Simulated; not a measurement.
Isolated molecules relaxed with PBE0-D4/def2-TZVP; ΔE leaves out vibrations. CCSD(T)/CBS adds triple-zeta CCSD(T) − MP2 to the extrapolated MP2 energy (def2 sets, frozen cores). DFT in def2-TZVPP. For Br outer-core shells are correlated without core-valence functions, which leaves a few kJ/mol of doubt a bond. Scalar relativity is left out up to krypton. Each species was taken in one conformer, which may not be the lowest.

Consider the substitution at a C–C bond: `CC(F)Br` + `NC[SiH2]O` → `CO[SiH2]CN` + `FCBr`.

| level | ΔE (kJ/mol) | difference from CCSD(T)/CBS |
| --- | --- | --- |
| r2SCAN-D4 | 83.7 | -0.6 |
| PBE0-D4 | 80.5 | -3.8 |
| ωB97X-V | 77.3 | -7.0 |
| PBE | 79.8 | -4.5 |
| HF/def2-QZVPP | 67.1 | -17.2 |
| MP2/def2-QZVPP | 88.9 | 4.6 |
| SCS-MP2/def2-QZVPP | 81.9 | -2.4 |
| HF/CBS(def2) | 66.9 | -17.4 |
| MP2/CBS(def2) | 90.5 | 6.2 |
| CCSD/CBS(def2) | 82.7 | -1.6 |
| CCSD(T)/CBS | 84.3 | 0 |

Largest T1 diagnostic among the species: 0.010.

In def2-TZVPP, CCSD(T) changes the Hartree–Fock value by +13.2 kJ/mol (the triples alone add +1.6 kJ/mol) and MP2 changes it by +19.4 kJ/mol.

CCSD(T)/CBS has its own doubt, a few kJ/mol and more with outer-core shells, so smaller differences from it don't rank the levels.

Wall times of runs on species here (5 to 14 atoms): PBE0-D4/def2-TZVPP single point (4 runs), 0.85 to 4.4 s each; CCSD(T)/def2-TZVPP single point (4 runs), 4.7 s to 6.1 min each. They ran on 2 to 4 threads of Arm Neoverse V1 or Arm Neoverse V2 (where recorded). Some hosts were shared, and the program was a development build.
